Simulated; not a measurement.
Reaction (ligand exchange at the Si–Se bond): `C[SiH2][Se]C` + `OB(O)S` → `C[SiH2]SB(O)O` + `C[SeH]`

Gas-phase electronic energies from the program, PBE0-D4/def2-TZVP geometries. CCSD(T)/CBS is the MP2 limit (def2-TZVPP, def2-QZVPP) plus CCSD(T) − MP2 in def2-TZVPP, frozen cores. DFT in def2-TZVPP. B3LYP here is the variant with VWN-RPA as its local correlation; programs differ in this. For Se outer-core shells are correlated without core-valence functions, which leaves a few kJ/mol of doubt a bond. Scalar relativity is left out up to krypton. Each species was taken in one conformer, which may not be the lowest.

(1) Is it downhill or uphill in electronic energy at CCSD(T)/CBS, and by how much? (An estimate is asked.)

(2) What do these levels give: PBE-D4, B3LYP-D4, ωB97X-V, ωB97M-V, B2PLYP, r2SCAN, PBE0, B3LYP, CCSD(T)/def2-TZVPP, HF/def2-QZVPP, SCS-MP2/def2-QZVPP, HF/CBS(def2)? (Best estimate.)

Largest T1 diagnostic among the species: 0.012.

Answers

(1) The calculation gave: Downhill: ΔE = -0.06 eV.

(2) The program gave: PBE-D4 -0.06, B3LYP-D4 -0.08, ωB97X-V -0.10, ωB97M-V -0.09, B2PLYP -0.07, r2SCAN -0.08, PBE0 -0.06, B3LYP -0.06, CCSD(T)/def2-TZVPP -0.08, HF/def2-QZVPP -0.07, SCS-MP2/def2-QZVPP -0.07, HF/CBS(def2) -0.07 eV.

Wall-clock times of runs on species here (6 to 13 atoms): PBE-D4/def2-TZVPP single point (4 runs), 1.6 to 3.8 s each on 2 to 4 threads, plus one NVIDIA H100 GPU for one of the runs; PBE0-D4/def2-TZVP vibrational analysis (3 runs), 43 s to 2.3 min each on 2 to 4 threads. The processor was AMD EPYC 7R13 (where recorded). Some hosts and some GPUs were shared, and the program was a development build.
